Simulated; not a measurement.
`C=[C]([GaH2])[GaH][F]` + H–F → `C=[C](F)[GaH2]` + `[F][GaH2]` at 298.15 K and 1 bar (substitution at a C–Ga bond).

Isolated molecules relaxed with PBE0-D4/def2-TZVP; ΔE leaves out vibrations. CCSD(T)/CBS adds triple-zeta CCSD(T) − MP2 to the extrapolated MP2 energy (def2 sets, frozen cores). This one scheme is used for every species. For Ga outer-core shells are correlated without core-valence functions, which leaves a few kJ/mol of doubt a bond. Scalar relativity is left out up to krypton. One conformer a species, not always the lowest.

| species | CCSD(T)/CBS energy (Eh) | H − E (kJ/mol) | S (J/(mol·K)) |
| --- | --- | --- | --- |
| `C=[C]([GaH2])[GaH][F]` | -4026.78419 | 166.3 | 388.9 |
| H–F | -100.39570 | 33.5 | 173.6 |
| `C=[C](F)[GaH2]` | -2102.18893 | 141.5 | 318.6 |
| `[F][GaH2]` | -2024.95631 | 51.0 | 253.1 |

H − E and S are ideal-gas, rigid-rotor, harmonic terms from PBE0-D4/def2-TZVP, for one conformer and one mirror image of each species. 1 Eh = 2625.50 kJ/mol, R = 8.31446 J/(mol·K).

Problem. By hand: ΔE, ΔH, ΔS and ΔG.

Solution. ΔE = (-2102.18893) + (-2024.95631) − (-4026.78419) − (-100.39570) = 0.03465 Eh = 91.0 kJ/mol. Δ(H − E) = 141.5 + 51.0 − 166.3 − 33.5 = -7.3, so ΔH = 83.7 kJ/mol. ΔS = 318.6 + 253.1 − 388.9 − 173.6 = 9.2 J/(mol·K). ΔG = 83.7 − 298.15 × (9.2)/1000 = 81.0 kJ/mol.

Problem. By hand: the equilibrium constant, and the temperature at which ΔG would vanish if ΔH and ΔS stayed fixed.

Solution. log₁₀ K = −ΔG/(RT ln 10) = -14.2. ΔG = 0 at ΔH/ΔS = 9098 K, far beyond where these terms or the molecules hold.

The number of gas molecules stays the same, so ΔS is small and ΔH decides. A doubt of 5 kJ/mol in ΔE shifts log₁₀ K by 0.9 here. Other conformers and mirror images would add mixing entropy, several J/(mol·K) or more a flexible species. Modes under 60 cm⁻¹, often nearly free rotors, make the harmonic entropy too high. These are equilibria of isolated gas molecules and say nothing of rates. Largest T1 diagnostic: 0.014 (customary marks: 0.02 for closed shells, 0.045 for open ones).

Wall-clock times of runs on species here (2 to 10 atoms): PBE0-D4/def2-TZVP relaxation (4 runs), 0.76 to 28 s each on 2 threads, plus one NVIDIA H100 GPU for one of the runs; PBE0-D4/def2-TZVP vibrational analysis (4 runs), 1.2 s to 1.8 min each on 2 threads, plus one NVIDIA H100 GPU for one of the runs. They ran on AMD EPYC 7R13 or Arm Neoverse V2 (where recorded). Some hosts and some GPUs were shared, and the program was a development build.
